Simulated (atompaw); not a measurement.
Pseudopotential generation for Cd: PAW (atompaw), PBE, scalar-relativistic.

The input file (atompaw 4.2.0.5):

```
Cd 48
GGA-PBE scalarrelativistic loggrid 1500 logderivrange -10 5 376
5 5 4 0 0 0
5 0 1.5
5 1 0.5
0 0 0
c
c
c
v
v
c
c
v
v
c
v
3
1.85 1.40 1.25 1.10
n
n
y
0.75
n
y
0.5
n
bloechl sinc
bessel
PWSCFOUT
UPFDX 0.0125d0 UPFXMIN -7.d0 UPFZMESH 48.d0
END
```

Command:

```bash
atompaw < Cd.input > Cd.log
```

Output (summary file):

```
Completed calculations for Cd (AE)

 Exchange-correlation type: GGA, Perdew-Burke-Ernzerhof

 Radial integration grid is logarithmic
 r0 =   1.8068677E-04 h =   8.6729650E-03   n =      1500 rmax =   8.0000000E+01

 Scalar relativistic calculation

 AEatom converged in  32 iterations
   nz     =  48.00
   delta  =       3.267009534329E-16

 All Electron Orbital energies:
  n  l      occupancy      energy
  1  0      2.0000000E+00 -1.9496847E+03
  2  0      2.0000000E+00 -2.8951595E+02
  3  0      2.0000000E+00 -5.4021055E+01
  4  0      2.0000000E+00 -7.8616851E+00
  5  0      1.5000000E+00 -4.6614452E-01
  2  1      6.0000000E+00 -2.5978242E+02
  3  1      6.0000000E+00 -4.4267830E+01
  4  1      6.0000000E+00 -4.9991676E+00
  5  1      5.0000000E-01 -1.2284962E-01
  3  2      1.0000000E+01 -2.9006897E+01
  4  2      1.0000000E+01 -9.3747475E-01

 Total energy
   Total                    :   -11189.13980552164685

 ---
 Completed calculations for Cd (SC)

 Exchange-correlation type: GGA, Perdew-Burke-Ernzerhof

 Radial integration grid is logarithmic
 r0 =   1.8068677E-04 h =   8.6729650E-03   n =      1500 rmax =   8.0000000E+01

 Scalar relativistic calculation

 SCatom converged in   5 iterations
   nz     =  48.00
   delta  =       6.030970772905E-17

 Valence Electron Orbital energies:
  n  l      occupancy      energy
   4  0      2.0000000E+00 -7.8616851E+00
   5  0      1.5000000E+00 -4.6614452E-01
   4  1      6.0000000E+00 -4.9991676E+00
   5  1      5.0000000E-01 -1.2284962E-01
   4  2      1.0000000E+01 -9.3747475E-01

 Total energy
   Total                    :   -11189.13980550822635
   Valence                  :     -605.93553041056475

 PAW parameters:
       lmax =            3
         rc =    1.8549629059671806
        irc =         1066
   rc_shape =    1.4053672578050935
    rc_vloc =    1.2555010962076922
    rc_core =    1.1023235862383900
   Vloc: truncated form - Vps(r)=A.sin(qr)/r for r<rc
   Projector type: Bloechl + Gram-Schmidt ortho.
   Sinc^2 compensation charge shape zeroed at   1.4054E+00

 Number of basis functions     7
 No.   n  nodes  l      Energy         Cp coeff         Occ
  1    4    3    0   -0.7861685E+01  0.2583627E+00  0.2000000E+01
  2    5    4    0   -0.4661445E+00 -0.5051710E+01  0.1500000E+01
  3    4    2    1   -0.4999168E+01  0.4888792E+01  0.6000000E+01
  4    5    3    1   -0.1228496E+00  0.3849559E+01  0.5000000E+00
  5    4    1    2   -0.9374748E+00  0.7309276E+01  0.1000000E+02
  6  999    2    2    0.7500000E+00  0.8807817E+01  0.0000000E+00
  7  999    0    3    0.5000000E+00  0.5106886E+01  0.0000000E+00

 Eigenvalues of overlap operator (in the basis of projectors):
    1        1.60018465E-01
    2        3.52712212E-01
    3        1.09937167E+00
    4        3.27212814E+00
    5        3.62811045E+00
    6        1.23515423E+01
    7        1.72776008E+01

 Orbital leakage outside PAW augmentation regions
   orb  is_core?  %out_of_sphere
   1 0    T          -0.00
   2 0    T          -0.00
   3 0    T           0.00
   4 0    F           0.60
   5 0    F          84.06
   2 1    T           0.00
   3 1    T           0.00
   4 1    F           1.80
   5 1    F          96.02
   3 2    T           0.00
   4 2    F          14.66

 Summary of PAW energies
   Total valence energy     :   -605.93554667239846
   Smooth energy            :    175.40986586125729
   One center               :   -781.34541253365580
   Smooth kinetic           :    102.63016449126349
   Vloc energy              :     39.01549665007561
   Smooth exch-corr         :    -29.45248014990301
   One-center xc            :   -279.06916751208183
```

The run took about 6.4 s on one core of a shared server CPU.
